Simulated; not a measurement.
`FC1=C([SiH3])N1` + H₂Se → `[SiH3][SeH]` + `FC1=CN1` at 298.15 K and 1 bar (ligand exchange at the Si–C bond).

Computed with an electronic-structure code on PBE0-D4/def2-TZVP structures; ΔE is electronic, products minus reactants. CCSD(T)/CBS adds triple-zeta CCSD(T) − MP2 to the extrapolated MP2 energy (def2 sets, frozen cores). For Se outer-core shells are correlated without core-valence functions, which leaves a few kJ/mol of doubt a bond. Scalar relativity is left out up to krypton.

```json
{"species": "`FC1=C([SiH3])N1`", "CCSD(T)/CBS energy (Eh)": "-521.93755", "H − E (kJ/mol)": "158.1", "S (J/(mol·K))": "331.9"}
{"species": "H₂Se", "CCSD(T)/CBS energy (Eh)": "-2401.89790", "H − E (kJ/mol)": "45.8", "S (J/(mol·K))": "219.1"}
{"species": "`[SiH3][SeH]`", "CCSD(T)/CBS energy (Eh)": "-2692.20088", "H − E (kJ/mol)": "99.8", "S (J/(mol·K))": "286.6"}
{"species": "`FC1=CN1`", "CCSD(T)/CBS energy (Eh)": "-231.64140", "H − E (kJ/mol)": "110.0", "S (J/(mol·K))": "271.3"}
```

H − E and S are ideal-gas, rigid-rotor, harmonic terms from PBE0-D4/def2-TZVP, for one conformer and one mirror image of each species. 1 Eh = 2625.50 kJ/mol, R = 8.31446 J/(mol·K).

Problem. By hand: ΔE, ΔH, ΔS and ΔG.

Solution. ΔE = (-2692.20088) + (-231.64140) − (-521.93755) − (-2401.89790) = -0.00683 Eh = -17.9 kJ/mol. Δ(H − E) = 99.8 + 110.0 − 158.1 − 45.8 = 5.9, so ΔH = -12.0 kJ/mol. ΔS = 286.6 + 271.3 − 331.9 − 219.1 = 6.9 J/(mol·K). ΔG = -12.0 − 298.15 × (6.9)/1000 = -14.1 kJ/mol.

Problem. By hand: the equilibrium constant, and the temperature at which ΔG would vanish if ΔH and ΔS stayed fixed.

Solution. log₁₀ K = −ΔG/(RT ln 10) = 2.5. ΔH and −TΔS have one sign here, so there is no such temperature.

The number of gas molecules stays the same, so ΔS is small and ΔH decides. A doubt of 5 kJ/mol in ΔE shifts log₁₀ K by 0.9 here. Other conformers and mirror images would add mixing entropy, several J/(mol·K) or more a flexible species. These are equilibria of isolated gas molecules and say nothing of rates. Largest T1 diagnostic: 0.014 (customary marks: 0.02 for closed shells, 0.045 for open ones).

ΔS is within the doubt of such terms, so its sign, and with it that verdict, could turn.

Wall-clock times of runs on species here (3 to 9 atoms): PBE0-D4/def2-TZVP relaxation (4 runs), 3.7 to 69 s each; PBE0-D4/def2-TZVP vibrational analysis (4 runs), 4.5 s to 3 min each. They ran on 2 threads of various AMD EPYC and Arm Neoverse processors (where recorded). Some hosts were shared, and the program was a development build.
